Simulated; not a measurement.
Species: Cs. Configuration: [Xe] 6s1.

All-electron calculation, scalar-relativistic Kohn-Sham, PW91, spin-polarised, spherical densities, finite nucleus; open shells are filled with parallel spins first (spin-orbit coupling, left out, can overturn this in heavy ions); Fermi nuclear charge, rms radius 4.8041 fm. Program: a radial shooting solver on a logarithmic mesh with Libxc functionals.

Energy parts (eV):
part                      energy
total                 -211913.62
kinetic                223255.44
electron-nucleus      -512772.89
Hartree                 82856.85
exchange-correlation    -5253.02

Orbitals (lengths in bohr, moments of r in powers of bohr; <r^-3> diverges for s and p1/2; r(90%) holds 90 % of the orbital's charge):
\begin{tabular}{lrrrrrr}
orbital & occ. & eigenvalue (eV) & <r^-3> & <r^4> & <1/r> & r(90%) \\ \hline
1s up & 1 & -35800.73 & - & 2.245e-06 & 59.39 & 0.0470 \\
1s down & 1 & -35800.72 & - & 2.245e-06 & 59.39 & 0.0470 \\
2s up & 1 & -5615.886 & - & 0.0003777 & 13.64 & 0.173 \\
2s down & 1 & -5615.883 & - & 0.0003777 & 13.64 & 0.173 \\
2p up & 3 & -5038.325 & 6589 & 0.0002742 & 13.00 & 0.160 \\
2p down & 3 & -5038.323 & 6589 & 0.0002742 & 13.00 & 0.160 \\
3s up & 1 & -1167.445 & - & 0.01584 & 4.917 & 0.439 \\
3s down & 1 & -1167.442 & - & 0.01584 & 4.917 & 0.439 \\
3p up & 3 & -981.5488 & 1284 & 0.01659 & 4.668 & 0.445 \\
3p down & 3 & -981.5454 & 1284 & 0.01659 & 4.668 & 0.445 \\
3d up & 5 & -708.5004 & 176.7 & 0.01417 & 4.423 & 0.429 \\
3d down & 5 & -708.4972 & 176.7 & 0.01417 & 4.423 & 0.429 \\
4s up & 1 & -220.2423 & - & 0.4341 & 2.018 & 1.000 \\
4s down & 1 & -220.2352 & - & 0.4341 & 2.018 & 0.999 \\
4p up & 3 & -160.7979 & 262.7 & 0.5841 & 1.855 & 1.08 \\
4p down & 3 & -160.7898 & 262.7 & 0.5840 & 1.855 & 1.08 \\
4d up & 5 & -74.2573 & 28.50 & 1.110 & 1.584 & 1.27 \\
4d down & 5 & -74.2459 & 28.50 & 1.110 & 1.584 & 1.27 \\
5s up & 1 & -26.7625 & - & 17.67 & 0.7543 & 2.52 \\
5s down & 1 & -26.7214 & - & 17.50 & 0.7551 & 2.52 \\
5p up & 3 & -13.5525 & 30.93 & 40.57 & 0.6213 & 3.10 \\
5p down & 3 & -13.4659 & 31.21 & 39.50 & 0.6239 & 3.08 \\
5d up & 0 & -0.5493 & 0.4665 & 5029 & 0.2314 & 10.6 \\
6s up & 1 & -2.3002 & - & 2042 & 0.2226 & 8.30 \\
6p up & 0 & -0.8928 & 1.435 & 8457 & 0.1551 & 12.0 \\
\end{tabular}

The highest occupied level is 6s up at -2.300 eV. For comparison, the ionisation energy in NIST's Atomic Spectra Database is 3.894 eV (measured). In exact Kohn-Sham theory the highest level is minus the ionisation energy, but local and semilocal functionals leave it too shallow, through self-interaction and a potential that decays too fast; potentials with the right tail come closer. The density falls to 0.001 e/bohr^3 at r = 4.77 bohr.

Cost: the calculation behind this took 0.22 s of wall time on one thread (processor not recorded).
